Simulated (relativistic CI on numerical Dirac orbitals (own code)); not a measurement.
**Electric-dipole lines of Rg97+**

Computed by Dirac-Coulomb-Breit CI, orbitals from a KLI potential per configuration, model QED, unscaled Slater integrals (own radial code, finite nucleus).

Configurations in the expansion (outside the closed core [Ne]): 3s²3p², 3s²3p3d, 3s3p³, 3s²3d², 3p⁴, 3s3p²3d, 3p²3d², 3s3p3d², 3p³3d, 3s²3d4s, 3s²3p4s, 3s²3d4p, 3s²3p4p, 3s3p3d4s, 3s²3p4d, 3p³4s. Levels of other configurations are missing.

```
λ vac (Å)              Lower               Upper   A (s⁻¹)  log gf  S velocity/length
   3.7101   3s²3p3d ³F°2 [6]     3s²3d² ³F2 [42]  1.11e+14    0.06               0.99
   3.7444     3s3p³ ³P°2 [4]     3s²3d² ³F2 [39]  9.54e+13    0.00               1.01
   3.7570  3s²3p3d ³P°2 [10]     3s²3d² ³P1 [77]  2.52e+14    0.20               0.97
   3.7598    3s3p²3d ³D1 [8]   3s3p3d² ³D°1 [56]  2.22e+14    0.15               0.99
   3.7607     3s²3p² ³P1 [2]     3s3p³ ¹D°2 [25]  8.16e+13   -0.06               1.02
   3.7607     3s²3p² ³P0 [1]    3s²3p3d ³D°1 [7]  3.03e+14    0.28               1.02
   3.7624   3s3p²3d ³D2 [13]   3s3p3d² ³D°1 [99]  2.71e+14    0.24               0.96
   3.7645     3s²3p² ³P1 [2]   3s²3p3d ³P°1 [24]  2.65e+14    0.23               1.01
   3.7658  3s²3p3d ³P°2 [10]     3s²3d² ³P2 [76]  2.00e+14    0.33               1.00
   3.7671    3s3p²3d ³D2 [9]   3s3p3d² ³D°2 [57]  2.58e+14    0.44               0.99
   3.7724     3s3p³ ¹P°1 [5]    3s3p²3d ³D1 [40]  2.93e+14    0.27               1.01
   3.7753     3s²3p² ¹D2 [3]     3s3p³ ¹D°2 [25]  2.53e+14    0.43               1.02
   3.7759  3s²3p3d ³F°3 [11]     3s²3d² ¹G4 [75]  2.25e+14    0.64               1.03
   3.7788   3s3p²3d ³G4 [30]  3s3p3d² ³F°4 [149]  1.69e+14    0.51               1.01
   3.7810   3s3p²3d ³D3 [12]   3s3p3d² ³F°4 [96]  2.33e+14    0.65               1.03
   3.7822     3s3p³ ³P°2 [4]    3s3p²3d ³D2 [38]  1.56e+14    0.22               1.02
   3.7870   3s3p²3d ³D2 [13]   3s3p3d² ³G°3 [98]  1.77e+14    0.43               1.03
   3.7880  3s²3p3d ³F°3 [11]     3s²3d² ³F3 [74]  1.76e+14    0.42               1.00
   3.7888   3s3p²3d ³D2 [13]   3s3p3d² ³D°2 [97]  1.91e+14    0.31               0.99
   3.7947   3s3p²3d ³D3 [12]   3s3p3d² ³F°3 [95]  1.63e+14    0.39               1.01
   3.8068     3s²3p² ¹D2 [3]   3s²3p3d ³F°3 [22]  1.29e+14    0.29               1.03
   3.8125     3s3p³ ³P°2 [4]    3s3p²3d ¹F3 [34]  8.68e+13    0.12               1.03
   3.8203   3s²3p3d ³D°1 [7]     3s²3d² ³F2 [42]  3.48e+14    0.58               1.02
   3.8395     3s²3p² ¹D2 [3]     3s3p³ ³P°1 [21]  1.56e+14    0.02               1.00
   3.8407    3s3p³ ¹D°2 [25]   3s3p²3d ³F2 [137]  2.82e+14    0.49               1.00
   3.8408   3s²3p3d ³F°2 [6]    3s3p²3d ³F3 [36]  1.03e+14    0.20               1.03
   3.8437    3s3p²3d ³D2 [9]     3p³3d ³F°3 [53]  1.59e+14    0.39               1.04
   3.8471  3s²3p3d ³F°3 [22]   3s3p²3d ³F3 [133]  2.03e+14    0.50               1.00
   3.8565   3s²3p3d ³F°2 [6]    3s3p²3d ¹F3 [34]  6.52e+13    0.01               1.02
   3.8879    3s²3d² ³F2 [42]  3s3p3d² ³G°3 [157]  3.58e+14    0.75               1.04
```

Terms are leading LS components. Brackets give the number of a level in order of energy, since labels repeat. The list gives strong lines, with weight on those to low levels, among the lowest 200 of 434 levels, so that lines to higher ones, which can be the strongest, are missing. Levels whose partners in the same complex of configurations lie outside the list can be far off, and so can their lines. Rates are taken at the computed energies, electric ones in the length gauge. A velocity-to-length ratio far from 1 marks an uncertain rate.

At this charge energies of transitions that change n are usually good to better than 1 %, and those within a shell (Δn = 0) to a few per cent.

LS names give the leading component of a level, which can be under half, so a name can repeat, a term be missing and a line seem to break the LS rules.

Cost: the calculation behind this took 0.55 s (wall time) on one thread (processor not recorded).
